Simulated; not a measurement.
One change: `C[CH](F)[GaH2]` becomes `CC(N)F`.

PBE0-D4/def2-TZVP geometries, multiplicity 1. Each molecule was computed in one conformer, which needn't be the lowest.

Scalar relativity is left out up to krypton.

```tsv
property	`C[CH](F)[GaH2]`
LUMO energy (PBE/def2-TZVPP) / eV	-2.52
HOMO–LUMO gap (PBE/def2-TZVPP) / eV	3.65
HOMO energy (ωB97M-V/def2-TZVPP) / eV	-9.69
HOMO–LUMO gap (B3LYP/def2-TZVPP) / eV	5.28
LUMO energy (B3LYP/def2-TZVPP) / eV	-2.00
size of the dipole moment (PBE/def2-TZVPP) / D	1.71
```

**Question.** What does the change do to each property? (Best estimate.)

**Answer.** The calculation gave: 
| property | `CC(N)F` | shift |
| --- | --- | --- |
| LUMO energy (PBE/def2-TZVPP) / eV | 0.38 | 2.90 |
| HOMO–LUMO gap (PBE/def2-TZVPP) / eV | 6.63 | 2.98 |
| HOMO energy (ωB97M-V/def2-TZVPP) / eV | -10.28 | -0.59 |
| HOMO–LUMO gap (B3LYP/def2-TZVPP) / eV | 8.39 | 3.11 |
| LUMO energy (B3LYP/def2-TZVPP) / eV | 0.82 | 2.82 |
| size of the dipole moment (PBE/def2-TZVPP) / D | 1.02 | -0.69 |

With PBE0 the HOMO falls by 0.37 eV and the LUMO rises by 2.89 eV, so the gap widens by about 3.26 eV. PBE moves the HOMO by -0.08 eV and ωB97M-V by -0.59 eV. Dipoles are sizes alone; their direction can turn.

Positive LUMOs are unbound, so they and the gaps depend on the basis.

B3LYP here is the variant with VWN-RPA as its local correlation; programs differ in this.

Wall-clock times of runs on species here (10 atoms): PBE0-D4/def2-TZVPP single point (2 runs), 2.5 to 3.1 s each; B97M-V/def2-TZVPP single point (2 runs), 8 to 11 s each; PBE0-D4/def2-TZVP relaxation (2 runs), 20 to 51 s each; PBE0-D4/def2-TZVP vibrational analysis (2 runs), 1.9 min each. They ran on 2 to 4 threads of Arm Neoverse V1 or Arm Neoverse V2. The hosts were shared, so the times are rough. The program was a development build.
